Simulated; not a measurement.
Born–Oppenheimer molecular dynamics of a periodic cell of 16 atoms, N (contents 8 N2, density as packed 0.80 g/cm³ with natural masses). It goes on from the last frame of an earlier run, with new velocities.

Computed with DFT LDA, scalar-relativistic, plane waves, PAW. Settings: cutoff 420 eV, k mesh 1x1x1, fermi-dirac smearing 0.05 eV, no spin polarisation.

```yaml
ensemble: NVT, Nosé–Hoover chain
time_step: 10 fs
steps_asked: 200
set_temperature: 300 K
thermostat: time constant 100 fs, chain length 3
seed: 861916
```

First frame:

```xyz
16
Lattice="7.7418 0.0000 0.0000 0.0000 7.7418 0.0000 0.0000 0.0000 7.7418" Properties=species:S:1:pos:R:3
N 1.609 5.127 7.788
N 0.973 5.143 6.864
N 1.780 0.804 4.571
N 1.408 -0.167 4.904
N 5.423 4.317 8.501
N 5.582 4.491 7.435
N 7.524 2.323 5.481
N 7.236 3.370 5.475
N 2.869 4.814 4.391
N 3.317 5.432 3.584
N 6.301 6.766 4.356
N 6.196 6.304 5.334
N 7.367 1.861 1.241
N 7.707 0.892 0.880
N 4.493 1.425 3.304
N 4.797 2.385 3.741
```

What does the run give?

The calculation stopped without meeting its thresholds.

```yaml
steps_done: 90
time_covered: 900 fs
mean_temperature_over_the_second_half: 464 K
spread_of_the_potential_energy_over_the_second_half: 11872.6 meV per atom
mean_potential_energy_of_the_second_half_above_the_start: 13068.3 meV per atom
```

The conserved energy changed by up to 5.9e+08 meV per atom, so the integration failed: the time step of 10 fs is too long for the fastest motions that this run met, and the later frames carry no physical meaning.

What happens to the structure?

Mean squared displacements from the first frame to the last, about the centre of mass: N 53796.72 Å². Another seed would give other details.

How do temperature and energy run in time?


```tsv
time (fs)	T (K)	potential energy less start (eV)	conserved less start (meV/atom)
0.0	300	0.000	0.00
40.0	1392	64.830	116784695.77
80.0	830	116.792	153860511.20
120.0	634	75.298	176841506.04
160.0	359	791.568	231502399.99
200.0	291	226.525	268599307.76
240.0	436	86.093	290821751.41
280.0	209	595.785	307462965.86
320.0	2116	133.582	319014374.17
360.0	132	402.600	353467650.56
400.0	393	281.110	360924563.97
440.0	101	97.838	395326300.01
480.0	128	70.687	424781199.42
520.0	205	171.844	432496080.22
560.0	435	54.326	440777233.50
600.0	1246	59.620	481099650.88
640.0	84	400.202	488456039.83
680.0	491	69.227	517144104.96
720.0	41	53.122	535203402.02
760.0	63	383.185	559615314.55
800.0	43	45.507	582549652.72
840.0	3001	75.282	584638710.03
880.0	330	238.192	589199496.01
```

The run took 7.7 min on 1 thread of Arm Neoverse V2, with other jobs on the host, peak memory 0.37 GiB.
